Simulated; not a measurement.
Reactions of CH₆AlFOSi, SMILES `C[SiH](F)[O][AlH2]`.

Calculated with an electronic-structure code (gas phase, PBE0-D4/def2-TZVP geometries, no zero-point term in ΔE). CCSD(T)/CBS adds triple-zeta CCSD(T) − MP2 to the extrapolated MP2 energy (def2 sets, frozen cores). This one scheme is used for every species. Functionals use def2-TZVPP. For Ga, Ge outer-core shells are correlated without core-valence functions, which leaves a few kJ/mol of doubt a bond. Scalar relativity is left out up to krypton. Each species was taken in one conformer, which may not be the lowest. Close contacts that the SMILES don't draw, and that count in the energies: Al···N 2.15 Å in `NC(F)[B](F)[AlH2]`; H···Al 1.95 Å in `BN([SiH3])[CH2][AlH2]`.

```csv
reaction,r2SCAN-D4 (kJ/mol),HF/CBS(def2) (kJ/mol),CCSD(T)/CBS(def2) (kJ/mol)
`C[SiH](F)[O][AlH2]` + `CB(F)C(N)F` → `NC(F)[B](F)[AlH2]` + `CO[SiH](C)F`,269,291,270
`C[SiH](F)[O][AlH2]` + `N[SiH2][GeH3]` → `[AlH2][NH][SiH2][GeH3]` + `C[SiH](O)F`,55,72,56
`C[SiH](F)[O][AlH2]` + `C[SiH2]N` → `C[SiH2][NH][AlH2]` + `C[SiH](O)F`,55,72,56
`C[SiH](F)[O][AlH2]` + `CCOCCCl` → `[AlH2][O]CCCl` + `CCO[SiH](C)F`,37,41,38
`C[SiH](F)[O][AlH2]` + `NC[SiH2]N` → `NC[SiH2][NH][AlH2]` + `C[SiH](O)F`,61,74,60
`C[SiH](F)[O][AlH2]` + H₂O → `C[SiH](O)F` + `[OH][AlH2]`,23,32,28
`C[SiH](F)[O][AlH2]` + `C[Si](N)(O)[SiH3]` → `N[Si](O)([AlH2])[SiH3]` + `CO[SiH](C)F`,279,291,282
`C[SiH](F)[O][AlH2]` + `BN([SiH3])CC` → `BN([SiH3])[CH2][AlH2]` + `CO[SiH](C)F`,209,238,217
`C[SiH](F)[O][AlH2]` + `[CH3][GaH][NH2]` → `[NH2][GaH][AlH2]` + `CO[SiH](C)F`,230,235,237
`C[SiH](F)[O][AlH2]` + `N[SiH2]C[SiH](N)Cl` → `C[Si](F)(Cl)[O][AlH2]` + `N[SiH2]C[SiH2]N`,9,6,11
```

Largest T1 diagnostic: 0.015, for `[NH2][GaH][AlH2]`.

Wall times of runs on species here (3 to 15 atoms): PBE0-D4/def2-TZVPP single point (25 runs), 0.2 to 7 s each on 2 to 4 threads, plus one NVIDIA H100 GPU for 5 of the runs; PBE0-D4/def2-TZVP vibrational analysis (13 runs), 0.8 s to 7.2 min each on 2 to 4 threads, plus one NVIDIA H100 GPU for one of the runs. They ran on various AMD EPYC, Arm Neoverse and Intel Xeon processors (where recorded). Some hosts and some GPUs were shared with other jobs. The program was a development build.
